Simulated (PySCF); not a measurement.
Several compounds and their computed core spectra got separated.

The calculation used PySCF 2.14.0, delta-SCF UKS SCAN, pcX-2 on the ionised atom, pcseg-1 elsewhere, spin-free X2C. Geometries: PBE0-D3(BJ)/def2-SVP; isolated species, one conformer each.

Line lists (1s up to Mg, 2p3/2 beyond, nothing for Ge; areas count atoms within a level, one atom standing for each set equivalent by bonding):
1. C 1s: 291.99 eV; N 1s: 405.47 eV; O 1s: 538.01 eV; Si 2p3/2: 107.70 eV
2. B 1s: 198.43 eV; C 1s: 293.01 eV; O 1s: 539.18 eV; Cl 2p3/2: 206.29 eV
3. C 1s: 290.34 (area 1), 290.52 (area 1) eV
4. C 1s: 292.56 (area 1), 292.79 (area 1), 294.01 (area 1) eV; N 1s: 405.51 eV; O 1s: 539.42 eV
5. C 1s: 290.07 (area 1), 290.39 (area 1), 291.56 (area 1), 291.59 (area 1), 294.09 (area 1) eV; O 1s: 539.91 eV

Structures:
A. `CC#CC=C=O`
B. `C=[CH][GeH3]`
C. `N#[C][GeH2][O][SiH3]`
D. `ClB1OCCO1`
E. `COCC#N`

Problem. Which list belongs to which compound?

Solution. 
- 1 = C: no other candidate has this set of levels. C 1s: 291.99 cyano carbon; N 1s: 405.47 cyano nitrogen; O 1s: 538.01 oxygen bonded to Ge and Si; Si 2p3/2: 107.70 oxygen-bound silicon.
- 2 = D: no other candidate has this set of levels. B 1s: 198.43 three-coordinate boron; C 1s: 293.01 sp3 carbon bound to oxygen (×2); O 1s: 539.18 boron-bound oxygen (×2); Cl 2p3/2: 206.29 chlorine bonded to B.
- 3 = B: no other candidate has this set of levels. C 1s: 290.34 alkene CH carbon, 290.52 terminal =CH2 carbon.
- 4 = E: no other candidate has this set of levels. C 1s: 292.56 nitrile carbon, 292.79 methoxy carbon, 294.01 sp3 carbon bound to oxygen; N 1s: 405.51 nitrile nitrogen; O 1s: 539.42 ether oxygen.
- 5 = A: no other candidate has this set of levels. C 1s: 290.07 alkyne carbon, 290.39 alkyne carbon, 291.56 propargylic carbon, 291.59 outer carbon of cumulated double bonds, 294.09 central carbon of a ketene; O 1s: 539.91 oxygen bonded to C.

2p3/2 and 2p1/2 are the ΔSCF energy of one spin-free 2p hole plus the eigenvalues of a spin–orbit and ligand-field matrix of the shell. 1 of these hole states is spin-contaminated (⟨S²⟩ 0.92, against 0.75; counted from 0.85) and less certain.

Cost: 5 timed runs behind this (inputs of 9 to 10 atoms) took 7.2 to 59 s of wall time each (median 47 s), on one thread of Intel Xeon Platinum 8488C (where recorded). Some hosts were shared with other jobs.
